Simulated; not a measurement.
Reaction (ligand exchange at the Si–N bond): `CN([SiH2]F)[SiH2]Cl` + CH₃OH → `CO[SiH2]Cl` + `CN[SiH2]F`

Calculated with an electronic-structure code (gas phase, PBE0-D4/def2-TZVP geometries, no zero-point term in ΔE). CCSD(T)/CBS adds triple-zeta CCSD(T) − MP2 to the extrapolated MP2 energy (def2 sets, frozen cores). This one scheme is used for every species. DFT in def2-TZVPP. B3LYP here is the variant with VWN-RPA as its local correlation; programs differ in this. Each species was taken in one conformer, which may not be the lowest.

CCSD(T)/CBS gives -9.3 kcal/mol.

(1) Another level gave -9.9 kcal/mol. Which?
A. B3LYP/def2-TZVPP
B. HF/def2-TZVPP
C. B2PLYP/def2-TZVPP
D. CCSD/def2-TZVPP

Largest T1 diagnostic among the species: 0.011.

Results:

(1) D. CCSD/def2-TZVPP -9.9, B3LYP -12.3, HF/def2-TZVPP -13.4, B2PLYP -11.2 kcal/mol.

In def2-TZVPP, CCSD(T) changes the Hartree–Fock value by +4.2 kcal/mol (the triples alone add +0.6 kcal/mol) and MP2 changes it by +4.3 kcal/mol. The D4 term adds +2.2 kcal/mol with B3LYP and +1.2 kcal/mol with PBE0; it sums over pairs of atoms, weighted by their polarisabilities, and B3LYP, whose exchange is more repulsive, gets the larger term.

CCSD(T)/CBS has its own doubt, a few kJ/mol and more with outer-core shells, so smaller differences from it don't rank the levels.

Wall-clock times of runs on species here (6 to 13 atoms): PBE0-D4/def2-TZVPP single point (4 runs), 1.2 to 7 s each on 2 threads, plus one NVIDIA H100 GPU for one of the runs; PBE0-D4/def2-TZVP vibrational analysis (3 runs), 29 s to 3.2 min each on 2 threads. The processor was AMD EPYC 7R13 (where recorded). Some hosts and some GPUs were shared with other jobs. The program was a development build.
